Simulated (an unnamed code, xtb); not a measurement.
PBE against PBE0 for C2H7NSi, multiplicity 1. Each level is taken at its own relaxed geometries (xtb for GFN2-xTB; the unnamed code for the rest; where no basis is named, def2-TZVP; correlated levels with the program's default frozen cores; DFT functionals carry a dispersion term only where D3 is named).

The structure compared is the lowest at PBE0 among those that both levels reach and that pass the checks made (modes over 15 cm⁻¹, clear bonding, no singlet with degenerate open orbitals and, where defined, T1 under 0.022 for singlets or 0.03 for open shells and <S²> within 0.1 of the pure value). Its geometry at PBE0:

```xyz
11

C      0.8766     0.6000     0.1235
Si    -0.7223    -0.2834     0.4911
N     -1.9613    -0.0911    -0.6817
C      2.0343    -0.0445    -0.0055
H      0.8779     1.6833     0.0035
H     -0.3556    -1.7203     0.6334
H     -1.3093     0.2280     1.7594
H     -1.8157    -0.3044    -1.6542
H     -2.6898     0.5898    -0.5534
H      2.0955    -1.1249     0.1007
H      2.9695     0.4675    -0.2170
```
Charge 0, spin multiplicity 1.

```tsv
quantity	GFN2-xTB	PBE	PBE0	MP2
C[C@H]1N[SiH2]1 (C1) above C=C[SiH2]N (C1) (kcal/mol)	2.5	?	23.0	25.7
[H]/N=C\[SiH2]C (C1) above C=C[SiH2]N (C1) (kcal/mol)	16.0	?	15.7	-
C=[Si](C)N (Cs) above C=C[SiH2]N (C1) (kcal/mol)	-	?	3.1	4.6
C[C][SiH2]N (C1) above C=C[SiH2]N (C1) (kcal/mol)	-	?	74.6	-
C/[SiH]=C/N (C1) above C=C[SiH2]N (C1) (kcal/mol)	35.7	?	33.1	-
mean C–C bond (Å)	1.324	?	1.331	1.342
mean C–H bond (Å)	1.082	?	1.088	1.087
mean C–Si bond (Å)	1.892	?	1.863	1.866
mean N–H bond (Å)	1.007	1.016	1.006	1.008
mean N–Si bond (Å)	1.728	1.736	1.717	1.722
mean Si–H bond (Å)	1.464	1.498	1.489	1.481
highest mode (cm⁻¹)	3506	3580	3716	3701
```

**Question.** Estimate the withheld PBE values from the levels shown.

**Answer.** 
- C[C@H]1N[SiH2]1 (C1) above C=C[SiH2]N (C1) (kcal/mol), PBE: 22.0
- [H]/N=C\[SiH2]C (C1) above C=C[SiH2]N (C1) (kcal/mol), PBE: 13.8
- C=[Si](C)N (Cs) above C=C[SiH2]N (C1) (kcal/mol), PBE: 2.1
- C[C][SiH2]N (C1) above C=C[SiH2]N (C1) (kcal/mol), PBE: 73.4
- C/[SiH]=C/N (C1) above C=C[SiH2]N (C1) (kcal/mol), PBE: 28.3
- mean C–C bond (Å), PBE: 1.341
- mean C–H bond (Å), PBE: 1.096
- mean C–Si bond (Å), PBE: 1.874

PBE − PBE0: C[C@H]1N[SiH2]1 (C1) above C=C[SiH2]N (C1) (kcal/mol) -1.0; [H]/N=C\[SiH2]C (C1) above C=C[SiH2]N (C1) (kcal/mol) -1.9; C=[Si](C)N (Cs) above C=C[SiH2]N (C1) (kcal/mol) -1.0; C[C][SiH2]N (C1) above C=C[SiH2]N (C1) (kcal/mol) -1.2; C/[SiH]=C/N (C1) above C=C[SiH2]N (C1) (kcal/mol) -4.8; mean C–C bond (Å) +0.010; mean C–H bond (Å) +0.008; mean C–Si bond (Å) +0.010; mean N–H bond (Å) +0.010; mean N–Si bond (Å) +0.019; mean Si–H bond (Å) +0.009; highest mode (cm⁻¹) -136.

A dash: that level gave no like point that passes the checks.

Energy differences are electronic, without zero-point terms. The ab initio and DFT runs are restricted. MP2 started from a stationary point reached with PBE/def2-TZVP. Only some starts were tried; other isomers or loose complexes may lie lower. Modes are matched by rank, not by symmetry. 

PBE0 is itself an approximate functional, so these are differences between two approximations. Differences are taken before rounding.
PBE, PBE0: The multiplicity was held at 1; other spin states were not compared, and one may lie lower.
Bonds are judged by distance (1.2 times the sum of covalent radii, 1.32 for bridging hydrogen, 1.5 where pieces are held stiffly; atoms across a flat four-ring of two O, N, S or halogen bridges, and doubly bridged s-block atoms, are not joined).
